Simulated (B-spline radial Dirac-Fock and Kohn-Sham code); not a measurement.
# Core and valence levels of No⁵⁵⁺

System: No⁵⁵⁺ in the configuration 1s2 2s2 2p6 3s2 3p6 3d10 4s2 4p6 4d10 4f1; nuclear rms radius 5.8989 fm (A = 259).

Calculated with an atomic code on a B-spline grid, using multi-electron Dirac-Fock with separately optimised hole states, Breit and Lamb-shift corrections added in first order. No correlation. Energies are counted from the vacuum level.

All terms are in eV, carry their sign (relaxation lowers the binding energy) and add up to the binding energy; ⟨r⟩ is the mean radius of the orbital in the initial state.

| subshell | −ε (Koopmans) | relaxation | Breit | self-energy | vacuum polarisation | binding energy | ⟨r⟩ (bohr) |
| --- | --- | --- | --- | --- | --- | --- | --- |
| 1s | 153232.4 | -81.74 | -694.65 | -527.50 | 155.29 | 152083.8 | 0.012 |
| 2s | 32303.8 | -35.89 | -93.24 | -93.20 | 27.02 | 32108.5 | 0.048 |
| 2p1/2 | 31339.4 | -42.49 | -153.67 | -13.75 | 4.70 | 31134.2 | 0.038 |
| 2p3/2 | 24847.0 | -34.13 | -75.51 | -8.76 | -0.72 | 24727.9 | 0.050 |
| 3s | 10554.8 | -11.43 | -20.61 | -22.26 | 6.55 | 10507.0 | 0.124 |
| 3p1/2 | 10117.4 | -12.87 | -33.46 | -3.95 | 1.28 | 10068.4 | 0.116 |
| 3p3/2 | 8541.7 | -9.96 | -15.96 | -2.57 | -0.22 | 8513.0 | 0.136 |
| 3d3/2 | 7880.0 | -12.73 | -14.44 | 1.17 | -0.25 | 7853.8 | 0.117 |
| 3d5/2 | 7583.5 | -11.73 | -9.90 | 0.46 | -0.23 | 7562.1 | 0.122 |
| 4s | 4658.8 | -2.10 | -6.47 | -7.00 | 2.07 | 4645.3 | 0.256 |
| 4p1/2 | 4455.2 | -2.31 | -10.23 | -1.22 | 0.42 | 4441.9 | 0.252 |
| 4p3/2 | 3954.1 | -1.72 | -4.70 | -0.83 | -0.07 | 3946.8 | 0.282 |
| 4d3/2 | 3640.6 | -2.00 | -4.14 | 0.33 | -0.08 | 3634.7 | 0.271 |
| 4d5/2 | 3546.6 | -1.78 | -2.75 | 0.12 | -0.07 | 3542.1 | 0.279 |
| 4f | 3186.1 | -2.24 | -0.85 | 0.29 | -0.06 | 3183.3 | 0.255 |

For the deepest level, K (1s), the Breit terms make up -0.457 % of the binding energy, QED -0.245 % and orbital relaxation -0.054 %.

Spin-orbit splittings: 2p 6406.3 eV, 3p 1555.4 eV, 3d 291.7 eV, 4p 495.1 eV, 4d 92.59 eV.

Going to the tabulated ground configuration of the next ion removes an electron from N6,7 (4f), computed at 3183.3 eV. NIST lists 3140 ± 160 eV as the ionisation energy of this species (theoretical), -43.27 eV from the computed value, within the stated uncertainty.
